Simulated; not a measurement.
One geometry of In(OEt2)F3 (C4H10F3InO), several levels of theory.

```yaml
crystal:
  periodic: [false, false, false]
  atoms:
    - {symbol: In, position_ang: [-0.001815, 0.026561, -2.431911]}
    - {symbol: O, position_ang: [-0.081469, 0.163461, -0.166786]}
    - {symbol: C, position_ang: [0.272424, -1.103881, 0.464006]}
    - {symbol: C, position_ang: [-0.862271, -2.084367, 0.245517]}
    - {symbol: C, position_ang: [0.617932, 1.340982, 0.336829]}
    - {symbol: C, position_ang: [-0.021939, 1.864002, 1.608697]}
    - {symbol: H, position_ang: [0.440255, -0.910524, 1.543596]}
    - {symbol: H, position_ang: [1.224117, -1.452970, 0.006872]}
    - {symbol: H, position_ang: [-1.776536, -1.759667, 0.780105]}
    - {symbol: H, position_ang: [-1.115796, -2.179657, -0.831556]}
    - {symbol: H, position_ang: [-0.569259, -3.084612, 0.621093]}
    - {symbol: H, position_ang: [1.691266, 1.084191, 0.475514]}
    - {symbol: H, position_ang: [0.540769, 2.076861, -0.488993]}
    - {symbol: H, position_ang: [0.041273, 1.138701, 2.444837]}
    - {symbol: H, position_ang: [0.500381, 2.787413, 1.930559]}
    - {symbol: H, position_ang: [-1.087806, 2.112120, 1.437079]}
    - {symbol: F, position_ang: [1.768386, -0.865091, -2.404086]}
    - {symbol: F, position_ang: [-0.046149, 1.989873, -2.695812]}
    - {symbol: F, position_ang: [-1.533782, -1.143386, -2.875561]}
basis:
  gaussian: {orbitals: def2-SVP, initial_orbitals: start.molden}
hamiltonian: {xc: pbe0, dispersion: d4}
scf: {omitted_lower_state_checks: [starts]}
output: {orbitals: {seedname: orbitals}}
```

The file start.molden holds the orbitals of an earlier run on this structure, at another level or in another basis.

```sh
$ dft run in.yaml --threads 2 --pin off --events-out ev --progress --plain --max-ram 31744MiB --backend cuda --devices 0, --max-vram 18GiB
```

Shortened log:

```
Functional definition: PBE0
2166 factors; their error is unknown
mean field evaluation 1: about -19658.3661 eV, gradient 2.7e1 eV
mean field evaluation 2: about -19658.8129 eV, gradient 5.1e-1 eV
mean field evaluation 4: about -19658.8989 eV, gradient 3.2e-1 eV
mean field evaluation 8: about -19658.8992 eV, gradient 1.8e-5 eV
mean field -19658.89917830 eV, -722.4512195221 hartree, gradient 1.8e-5 eV, S^2 0.000000; 0 other end points of the search recorded, 0 dependent functions left out
reference -19658.89922481 eV, -722.4512212314 hartree; 45, 45 occupied and 143, 143 virtual orbitals, 2166 factors
Total energy: -19659.28010695 eV, -722.4652183919 hartree
Checks for a lower state left out: starts
```

It took 3.1 s on 2 threads of AMD EPYC 7R13 on a shared host and a share (18 GiB) of an NVIDIA H100 80GB HBM3, peak host memory 0.86 GiB.

First input, but with `hamiltonian: {xc: {text: "exchange = 0.85*pbe_x + 0.15*exact_x\ncorrelation = pbe_c"}}` (abridged; 1.9 s):

```
Functional definition: unnamed
mean field -19658.55656790 eV, -722.4386288221 hartree, gradient 1.7e-5 eV, S^2 0.000000
Total energy: -19658.55662002 eV, -722.4386307374 hartree
Checks for a lower state left out: starts
```

First input, but with `hamiltonian: {xc: pbe, dispersion: d4}` (abridged; 2.3 s):

```
Functional definition: PBE
mean field -19658.17792040 eV, -722.4247137832 hartree, gradient 1.4e-5 eV, S^2 0.000000
Total energy: -19658.62036360 eV, -722.4409732709 hartree
Checks for a lower state left out: starts
```

First input, but with `gaussian: {orbitals: def2-TZVP, initial_orbitals: start.molden}` (abridged; 1.9 s):

```
Functional definition: PBE0
mean field -19676.41567859 eV, -723.0949390345 hartree, gradient 1.5e-5 eV, S^2 0.000000
Total energy: -19676.79661957 eV, -723.1089383575 hartree
Checks for a lower state left out: starts
```

As the first input, with `hamiltonian: {xc: {text: "exchange = 0.60*pbe_x + 0.40*exact_x\ncorrelation = pbe_c"}}` (abridged; 3.4 s):

```
Functional definition: unnamed
mean field -19659.53700938 eV, -722.4746593820 hartree, gradient 2.4e-5 eV, S^2 0.000000
Total energy: -19659.53704711 eV, -722.4746607685 hartree
Checks for a lower state left out: starts
```

The first input with `gaussian: {orbitals: def2-TZVP, initial_orbitals: start.molden}`, `hamiltonian: {xc: {name: r2SCAN0}, dispersion: d4}` (abridged; 2.6 s):

```
Functional definition: r2SCAN0
mean field -19683.94986200 eV, -723.3718151682 hartree, gradient 1.8e-5 eV, S^2 0.000000
Total energy: -19684.09182325 eV, -723.3770321478 hartree
Checks for a lower state left out: starts
```

The first input with `gaussian: {orbitals: def2-TZVP, initial_orbitals: start.molden}`, `hamiltonian: {xc: r2scan, dispersion: d4}` (abridged; 2.4 s):

```
Functional definition: r2SCAN
mean field -19686.85457804 eV, -723.4785615138 hartree, gradient 1.2e-5 eV, S^2 0.000000
Total energy: -19686.97698795 eV, -723.4830599949 hartree
Checks for a lower state left out: starts
```

Geometry: PBE-D4/def2-SVP.

In the def2 sets In takes a core potential; there is no spin–orbit coupling.
